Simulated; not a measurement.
Consider the formal exchange of groups at a B–C bond: `CC(Cl)B(F)F` + `C=CC(O)F` → `OC(F)B(F)F` + `C=CC(C)Cl`.

Program: an electronic-structure code. Geometries: PBE0-D4/def2-TZVP. ΔE: electronic, gas phase. CCSD(T)/CBS adds triple-zeta CCSD(T) − MP2 to the extrapolated MP2 energy (def2 sets, frozen cores). Functionals use def2-TZVPP. B3LYP here is the variant with VWN-RPA as its local correlation; programs differ in this. One conformer a species, not always the lowest.

```json
{"level": "PBE-D4", "ΔE (kJ/mol)": "26.0"}
{"level": "r2SCAN-D4", "ΔE (kJ/mol)": "29.9"}
{"level": "ωB97M-V", "ΔE (kJ/mol)": "28.5"}
{"level": "B2PLYP", "ΔE (kJ/mol)": "25.4"}
{"level": "B3LYP", "ΔE (kJ/mol)": "25.2"}
{"level": "HF/def2-QZVPP", "ΔE (kJ/mol)": "24.9"}
{"level": "MP2/def2-QZVPP", "ΔE (kJ/mol)": "24.2"}
{"level": "HF/CBS(def2)", "ΔE (kJ/mol)": "24.9"}
```

Q: What does CCSD(T)/CBS give? (Estimate.)

A: The calculation gave: +26.2 kJ/mol. The listed levels differ from it by -0.2, 3.7, 2.3, -0.8, -1.0, -1.3, -2.0, -1.3 kJ/mol.

Largest T1 diagnostic among the species: 0.013.

CCSD(T)/CBS has its own doubt, a few kJ/mol and more with outer-core shells, so smaller differences from it don't rank the levels.

Wall times of runs on species here (8 to 12 atoms): PBE-D4/def2-TZVPP single point (4 runs), 1.7 to 2.9 s each; PBE0-D4/def2-TZVP vibrational analysis (3 runs), 83 s to 2.8 min each. They ran on 4 threads of Arm Neoverse V1 or Arm Neoverse V2 (where recorded). Some hosts were shared with other jobs. The program was a development build.
